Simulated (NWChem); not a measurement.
Species: AlH$_{2}$SCl$_{2}$F; SMILES of its parts S.[F][Al]([Cl])[Cl]

```xyz
7

Al     0.3045    -0.0604     0.3975
F     -0.0325     0.0210     2.0260
Cl     1.1975     1.6459    -0.4605
Cl     0.7389    -1.9365    -0.4430
S     -2.0426     0.2180    -0.3959
H     -2.1687     1.5153    -0.0312
H     -1.7344     0.5321    -1.6752
```
Atoms are numbered in this order, from 1.

Program: NWChem. Structure relaxed at the PBE0/def2-SVP level. Level B3LYP/def2-SVP: energy and gradient on several grids; changes count from the extra-fine grid, which is no exact limit either.

Q: Which is the coarsest grid (xfine; coarse; medium; xcoarse; fine) from which on the energy stays within 500 μHa and each gradient component within 500 μHa/bohr of xfine?

A: coarse.
```tsv
grid	size of the energy change (μHa)	largest change of a gradient component (μHa/bohr)
xcoarse	3000	1000
coarse	20	200
medium	< 10	< 30
fine	< 10	< 30
xfine	< 10	< 30
```
